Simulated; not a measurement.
`Cl[SiH](Cl)[O][GeH3]` + CH₃OH → `CO[SiH](Cl)Cl` + `[OH][GeH3]`  (ligand exchange at the Si–O bond)

Gas-phase electronic energies from the program, PBE0-D4/def2-TZVP geometries. CCSD(T)/CBS is the MP2 limit (def2-TZVPP, def2-QZVPP) plus CCSD(T) − MP2 in def2-TZVPP, frozen cores. This one scheme is used for every species. Functionals use def2-TZVPP. For Ge outer-core shells are correlated without core-valence functions, which leaves a few kJ/mol of doubt a bond. Scalar relativity is left out up to krypton. Each species was taken in one conformer, which may not be the lowest.

```tsv
level	ΔE (eV)
CAM-B3LYP-D4	0.18
MP2/def2-QZVPP	0.18
```

Task: What does CCSD(T)/CBS give? (Estimate.)

Result: The calculation gave: +0.19 eV. The listed levels differ from it by -0.01, -0.01 eV.

Largest T1 diagnostic among the species: 0.011.

From BLYP to BHLYP (50 % exact exchange), in def2-TZVPP and without D4, ΔE moves by +0.05 eV. Leaving LDA and LC-ωPBE aside and taking each functional with its dispersion term where it has one, the values, not all of them listed here, spread over 0.08 eV, from revPBE-D4 to BHLYP-D4.

CCSD(T)/CBS has its own doubt, a few kJ/mol and more with outer-core shells, so smaller differences from it don't rank the levels.

Wall times of runs on species here (6 to 9 atoms): LC-wPBE/def2-TZVPP single point, 0.4 s on 4 threads; PBE0-D4/def2-TZVP vibrational analysis (4 runs), 11 s to 2.5 min each on 2 to 4 threads. They ran on various AMD EPYC, Arm Neoverse and Intel Xeon processors (where recorded). Some hosts were shared, so the times are rough. The program was a development build.
